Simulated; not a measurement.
Program: an electronic-structure code. Geometries: PBE0-D4/def2-TZVP. ΔE: electronic, gas phase. CCSD(T)/CBS adds triple-zeta CCSD(T) − MP2 to the extrapolated MP2 energy (def2 sets, frozen cores). This one scheme is used for every species. Functionals use def2-TZVPP. Scalar relativity is left out up to krypton.

Reaction (ligand exchange at a Zn–C bond): `C=C=[CH][ZnH]` + `BNC` → `B[N](C)[ZnH]` + `C=C=C`

| level | ΔE (kJ/mol) | difference from CCSD(T)/CBS |
| --- | --- | --- |
| PBE-D4 | -1.7 | 6.9 |
| r2SCAN-D4 | -4.4 | 4.2 |
| PBE0-D4 | -0.8 | 7.8 |
| ωB97X-V | -5.0 | 3.6 |
| PBE0 | 0.5 | 9.1 |
| HF/def2-TZVPP | -1.8 | 6.8 |
| MP2/def2-TZVPP | -5.8 | 2.8 |
| SCS-MP2/def2-QZVPP | -7.7 | 0.9 |
| MP2/CBS(def2) | -5.2 | 3.4 |
| CCSD/CBS(def2) | -8.2 | 0.4 |
| CCSD(T)/CBS | -8.6 | 0 |

Largest T1 diagnostic among the species: 0.016.

In def2-TZVPP, CCSD(T) changes the Hartree–Fock value by −7.6 kJ/mol (the triples alone add −0.4 kJ/mol) and MP2 changes it by −4.1 kJ/mol.

CCSD(T)/CBS has its own doubt, a few kJ/mol, so smaller differences from it don't rank the levels.

Wall times of runs on species here (7 to 10 atoms): PBE-D4/def2-TZVPP single point (4 runs), 0.75 to 3.2 s each on 2 to 4 threads; CCSD(T)/def2-QZVPP single point, 1.9 min on 4 threads. They ran on various AMD EPYC and Arm Neoverse processors. The hosts were shared, and the program was a development build.
